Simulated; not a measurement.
Reactions of C₂H₄ClIO, SMILES `COC(Cl)I`.

Gas-phase electronic energies from the program, PBE0-D4/def2-TZVP geometries. CCSD(T)/CBS adds triple-zeta CCSD(T) − MP2 to the extrapolated MP2 energy (def2 sets, frozen cores). This one scheme is used for every species, atoms too. DFT in def2-TZVPP. B3LYP here is the variant with VWN-RPA as its local correlation; programs differ in this. Open shells (•) are unrestricted, without spin–orbit coupling. Spin–orbit coupling would lower the free atoms: a little for C, Cl, O; strongly for I. def2 core potentials past Kr. For I, In outer-core shells are correlated without core-valence functions, so the limit isn't a true one: a few kJ/mol of doubt a bond, and 10 to 20 or more in all where bonds break to atoms. Each species was taken in one conformer, which may not be the lowest.

| reaction | HF/CBS(def2) (eV) | B3LYP-D4 (eV) |
| --- | --- | --- |
| `COC(Cl)I` + H₂ → `ClCI` + CH₃OH | -1.09 | -0.75 |
| `COC(Cl)I` + `C[N](C)[In]([OH])[O][SiH3]` → `C[O][In]([O][SiH3])[N](C)C` + `OC(Cl)I` | 0.12 | 0.10 |
| `COC(Cl)I` + `[NH]1[AlH][SiH2]1` → `C[N]1[AlH][SiH2]1` + `OC(Cl)I` | -0.08 | -0.19 |
| `COC(Cl)I` + H₂O → `COC(O)Cl` + HI | -0.43 | -0.13 |
| `COC(Cl)I` → `Cl[CH]I`• + `C[O]`• | 2.14 | 3.51 |
| `COC(Cl)I` + `C=C` → `C=CC(Cl)OC` + HI | -0.57 | -0.44 |
| `COC(Cl)I` → `[CH2]` (triplet) + `OC(Cl)I` | 2.57 | 3.96 |
| `COC(Cl)I` → 2 C• + Cl• + 4 H• + I• + O• | 21.70 | 31.63 |
| `COC(Cl)I` + H₂ → `COCI` + HCl | -1.26 | -0.98 |
| `COC(Cl)I` + H₂O → `OC(Cl)I` + CH₃OH | 0.01 | 0.06 |

**Question.** Give the CCSD(T)/CBS values in the same order. (An estimate is asked.)

**Answer.** The calculation gave: -0.80, 0.16, -0.15, -0.03, 3.90, -0.41, 4.02, 31.88, -0.97, 0.13 eV.

Largest T1 diagnostic: 0.019, for `C[O]`•.

Wall-clock times of runs on species here (2 to 20 atoms): PBE0-D4/def2-TZVPP single point (19 runs), 0.05 to 7 s each on 2 to 4 threads, plus one NVIDIA H100 GPU for 3 of the runs; PBE0-D4/def2-TZVP vibrational analysis (16 runs), 0.15 s to 2.9 min each on 2 to 4 threads. They ran on various AMD EPYC and Arm Neoverse processors (where recorded). Some hosts and some GPUs were shared, and the program was a development build.
